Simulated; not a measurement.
Reactions of `CO[SiH](F)S`.

Calculated with an electronic-structure code (gas phase, PBE0-D4/def2-TZVP geometries, no zero-point term in ΔE). CCSD(T)/CBS adds triple-zeta CCSD(T) − MP2 to the extrapolated MP2 energy (def2 sets, frozen cores). This one scheme is used for every species, atoms too. DFT in def2-TZVPP. B3LYP here is the variant with VWN-RPA as its local correlation; programs differ in this. No spin–orbit coupling; open shells (•) take unrestricted orbitals. Spin–orbit coupling would lower the free atoms: a little for F. For Se outer-core shells are correlated without core-valence functions, so the limit isn't a true one: a few kJ/mol of doubt a bond, and 10 to 20 or more in all where bonds break to atoms. Scalar relativity is left out up to krypton. One conformer a species, not always the lowest. Close contacts that the SMILES don't draw, and that count in the energies: S···Al 2.49 Å in `O[SiH]([AlH2])S`; S···Al 2.53 Å in `F[SiH]([AlH2])S`.

```tsv
reaction	B3LYP-D4 (kJ/mol)	CCSD/CBS(def2) (kJ/mol)	r2SCAN-D4 (kJ/mol)	B2PLYP (kJ/mol)
`CO[SiH](F)S` + `[SiH3]C=[Se]` → `CO[SiH](F)[SiH3]` + `SC=[Se]`	62	83	59	70
`CO[SiH](F)S` + CH₃SH → `CO[SiH](F)SC` + H₂S	-6	-4	-5	-2
`CO[SiH](F)S` + SiH₄ → `CO[SiH]([SiH3])S` + H–F	148	151	149	159
`CO[SiH](F)S` + `NCC[SiH2]F` → `CO[SiH](F)CC[SiH2]F` + `NS`	85	96	94	96
`CO[SiH](F)S` + `NC[SiH3]` → `CO[SiH]([SiH3])S` + `NCF`	161	180	163	172
`CO[SiH](F)S` + `[OH]`• → `CO[Si](F)S`• + H₂O	-110	-104	-115	-109
`CO[SiH](F)S` → F• + `CO[SiH]S`•	647	668	649	656
`CO[SiH](F)S` + `O[SiH]([AlH2])S` → `F[SiH]([AlH2])S` + `CO[SiH](O)S`	4	5	6	6
`CO[SiH](F)S` + `C#CS[SiH3]` → `C#C[SiH](F)OC` + `[SiH3]SS`	22	19	29	24
`CO[SiH](F)S` → `[CH2]` (triplet) + `O[SiH](F)S`	375	365	354	370
```

Question: Give the CCSD(T)/CBS values in the same order. (Best estimate.)

Answer: Computed: 79, -5, 146, 95, 176, -112, 676, 5, 20, 375 kJ/mol.

Largest T1 diagnostic: 0.017, for `SC=[Se]`.

Wall-clock times of runs on species here (2 to 18 atoms): PBE0-D4/def2-TZVPP single point (27 runs), 0.15 to 17 s each on 2 to 4 threads, plus one NVIDIA H100 GPU for 2 of the runs; PBE0-D4/def2-TZVP vibrational analysis (23 runs), 0.8 s to 10 min each on 2 to 4 threads. They ran on various AMD EPYC, Arm Neoverse and Intel Xeon processors (where recorded). Some hosts and some GPUs were shared, so the times are rough. The program was a development build.
